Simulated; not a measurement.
Reactions of GeH$_{6}$O$_{3}$Si (`[OH][Ge]([OH])([OH])[SiH3]`).

Isolated molecules relaxed with PBE0-D4/def2-TZVP; ΔE leaves out vibrations. CBS: MP2 limit from def2 TZ/QZ plus the TZ coupled-cluster correction, frozen cores. This one scheme is used for every species. DFT in def2-TZVPP. Elements past krypton have def2 core potentials. For As, Ge, Te outer-core shells are correlated without core-valence functions, which leaves a few kJ/mol of doubt a bond. Scalar relativity is left out up to krypton. One conformer a species, not always the lowest.

```tsv
reaction	ωB97M-V (kJ/mol)	CCSD/CBS(def2) (kJ/mol)	CCSD(T)/CBS(def2) (kJ/mol)
`[OH][Ge]([OH])([OH])[SiH3]` + `B[Si](O)(F)Cl` → `B[Si](F)(Cl)O[SiH3]` + `[OH][GeH]([OH])[OH]`	-86	-91	-87
`[OH][Ge]([OH])([OH])[SiH3]` + `O[Si]S` → `[SiH3]O[Si]S` + `[OH][GeH]([OH])[OH]`	-84	-88	-84
`[OH][Ge]([OH])([OH])[SiH3]` + `[SiH3]C[AsH2]` → `[SiH3]C[AsH][SiH3]` + `[OH][GeH]([OH])[OH]`	-9	-11	-11
`[OH][Ge]([OH])([OH])[SiH3]` + `[OH][Al]([OH])[O][SiH3]` → `[OH][Al]([O][SiH3])[O][SiH3]` + `[OH][GeH]([OH])[OH]`	-91	-95	-91
`[OH][Ge]([OH])([OH])[SiH3]` + `CB(C)O` → `[CH3][Ge]([OH])([OH])[SiH3]` + `CB(O)O`	-64	-65	-65
`[OH][Ge]([OH])([OH])[SiH3]` + `F[CH]([SiH3])[GeH3]` → `[OH][Ge]([OH])([SiH3])[GeH3]` + `OC(F)[SiH3]`	56	63	62
`[OH][Ge]([OH])([OH])[SiH3]` + `O[Si@H](Cl)C[Si@@H](O)F` → `[OH][Ge]([OH])([SiH3])[Cl]` + `O[SiH](O)C[SiH](O)F`	-59	-55	-55
`[OH][Ge]([OH])([OH])[SiH3]` + `C[B](F)[GeH3]` → `[OH][Ge]([OH])([SiH3])[GeH3]` + `CB(O)F`	-136	-133	-133
`[OH][Ge]([OH])([OH])[SiH3]` + `CC(N)=S` → `[CH3][Ge]([OH])([OH])[SiH3]` + `NC(O)=S`	31	39	39
`[OH][Ge]([OH])([OH])[SiH3]` + `OC[TeH]` → `[SiH3]OC[TeH]` + `[OH][GeH]([OH])[OH]`	-69	-71	-69
```

Largest T1 diagnostic: 0.016, for `CC(N)=S`.

Wall-clock times of runs on species here (5 to 14 atoms): PBE0-D4/def2-TZVPP single point (25 runs), 1.2 to 6.5 s each on 2 to 8 threads, plus one NVIDIA H100 GPU for 4 of the runs; PBE0-D4/def2-TZVP vibrational analysis (15 runs), 53 s to 3.6 min each on 2 to 8 threads. They ran on various AMD EPYC and Arm Neoverse processors (where recorded). Some hosts and some GPUs were shared, and the program was a development build.
